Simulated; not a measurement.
Valence configurations of Md+ (all share [Rn]). All-electron calculation, scalar-relativistic Kohn-Sham, PBE, spin-polarised, spherical densities, point nucleus; open shells are filled with parallel spins first (spin-orbit coupling, left out, can overturn this in heavy ions). Program: a radial shooting solver on a logarithmic mesh with Libxc functionals. Energies are relative to 5f13 7s1; eigenvalues in eV for spin up.

[
 {"valence": "5f13 7s1", "E (eV)": "0.000", "moment (Bohr magnetons)": "2", "e(5f)": "-12.588", "e(6d)": "-", "e(7p)": "-", "e(7s)": "-10.032"},
 {"valence": "5f12.5 7s1.5", "E (eV)": "1.850", "moment (Bohr magnetons)": "2", "e(5f)": "-15.723", "e(6d)": "-", "e(7p)": "-", "e(7s)": "-10.654"},
 {"valence": "5f11 7s1 7p2", "E (eV)": "24.731", "moment (Bohr magnetons)": "6", "e(5f)": "-29.167", "e(6d)": "-", "e(7p)": "-8.734", "e(7s)": "-15.242"},
 {"valence": "5f12 7s1 7p1", "E (eV)": "9.395", "moment (Bohr magnetons)": "4", "e(5f)": "-20.727", "e(6d)": "-", "e(7p)": "-7.206", "e(7s)": "-12.779"},
 {"valence": "5f13 6d0.5 7s0.5", "E (eV)": "1.813", "moment (Bohr magnetons)": "2", "e(5f)": "-12.163", "e(6d)": "-6.163", "e(7p)": "-", "e(7s)": "-9.805"},
 {"valence": "5f10 7s1 7p3", "E (eV)": "46.436", "moment (Bohr magnetons)": "8", "e(5f)": "-37.864", "e(6d)": "-", "e(7p)": "-10.089", "e(7s)": "-17.543"},
 {"valence": "5f11 6d2 7s1", "E (eV)": "16.682", "moment (Bohr magnetons)": "6", "e(5f)": "-22.725", "e(6d)": "-9.490", "e(7p)": "-", "e(7s)": "-12.068"},
 {"valence": "5f10 7s2 7p2", "E (eV)": "40.853", "moment (Bohr magnetons)": "6", "e(5f)": "-36.472", "e(6d)": "-", "e(7p)": "-9.265", "e(7s)": "-16.409"},
 {"valence": "5f12 7s2", "E (eV)": "4.688", "moment (Bohr magnetons)": "2", "e(5f)": "-18.996", "e(6d)": "-", "e(7p)": "-", "e(7s)": "-11.248"},
 {"valence": "5f13.5 7s0.5", "E (eV)": "-0.561", "moment (Bohr magnetons)": "1", "e(5f)": "-9.657", "e(6d)": "-", "e(7p)": "-", "e(7s)": "-9.107"}
]

NIST lists [Rn] 5f13 7s1 as the ground configuration; this level of theory puts 5f13.5 7s0.5 lower, by 0.561 eV. The energies are those of spherical high-spin densities, not of single terms.

Time and hardware: 10 timed runs behind this needed 0.39 to 0.47 s of wall time each (median 0.41 s), on one thread (processor not recorded).
